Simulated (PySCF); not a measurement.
An unknown is described by computed data only.

Formula: C4H13O2PSi.

| Quantity | Value |
| --- | --- |
| 1H NMR | chemical shifts (computed TMS as zero) by class: 5.80 (1 H), 4.24 (1 H), 3.71 (3 H), 1.27 (3 H), 1.19 (3 H), 0.84 (2 H) ppm [GIAO PBE0/pcSseg-1] |
| NMR, other nuclei | isotropic shieldings of nuclei other than C and H, by class: 240 (1 O), 306 (1 O), 366 (1 Si), 609 (1 P) ppm [GIAO PBE0/pcSseg-1] |
| Rotational structure | rotational constants A, B, C: 1.953, 0.808, 0.676 GHz [GFN2-xTB] |
| 13C NMR | chemical shifts (computed TMS as zero) by class: 68.7 (1 C), 51.8 (1 C), 27.6 (1 C), 26.8 (1 C) ppm [GIAO PBE0/pcSseg-1] |
| Dipole | 1.61 D [PBE0/pcSseg-1] |

Gas-phase values; electronic properties from PySCF, density fitting. Levels stand in brackets. Geometry: GFN2-xTB, one conformer, isolated molecule. NMR values are class means; diastereotopic atoms form classes of their own.

Problem. Propose a structure and show how it fits.

Solution. Numbering: `[CH3:1][O:2][Si@H:3]([PH2:4])[O:5][CH:6]([CH3:7])[CH3:8]`. 4 carbons fall into 4 classes; from least to most shielded: sp3 carbon bound to oxygen [C6] (68.7 ppm), methoxy carbon [C1] (51.8 ppm), methyl carbon [C8] (27.6 ppm), methyl carbon [C7] (26.8 ppm). Hydrogen classes from least to most shielded: 1 H on an oxygen-bound silicon, Si3 (5.80 ppm), 1 H on an sp3 carbon bound to oxygen, C6 (4.24 ppm), 3 H on a methoxy carbon, C1 (3.71 ppm, a mean of values up to 0.5 ppm apart in this geometry), 3 H on a methyl carbon, C8 (1.27 ppm, a mean of values up to 0.7 ppm apart in this geometry), 3 H on a methyl carbon, C7 (1.19 ppm, a mean of values up to 0.5 ppm apart in this geometry), 2 H on a three-coordinate phosphorus, P4 (0.84 ppm). The other shieldings belong to: 240 ppm, silyl ether oxygen [O5]; 306 ppm, silyl ether oxygen [O2]; 366 ppm, oxygen-bound silicon [Si3]; 609 ppm, three-coordinate phosphorus [P4]. The optimised geometry has point group C1 and is an asymmetric top. Structure: `CO[Si@H](P)OC(C)C`. The assignments are read from this structure; whether some other isomer fits the data as well wasn't checked. The mirror image fits equally.

Conformer computed: `[CH3:1][O:2][Si@H:3]([PH2:4])[O:5][CH:6]([CH3:7])[CH3:8]`: C1–O2–Si3–P4 -42°, O2–Si3–O5–C6 -60°, Si3–O5–C6–C7 -100°, H–P4–Si3–O2 180°, H–P4–Si3–O2 87°.

Cost: the PBE0/pcSseg-1 NMR shielding run behind this (21 atoms in its input) took 2.3 min of wall time on one thread of Intel Xeon at 2.5 GHz, with a peak memory of 0.96 GiB. The host was shared, so the time is rough.
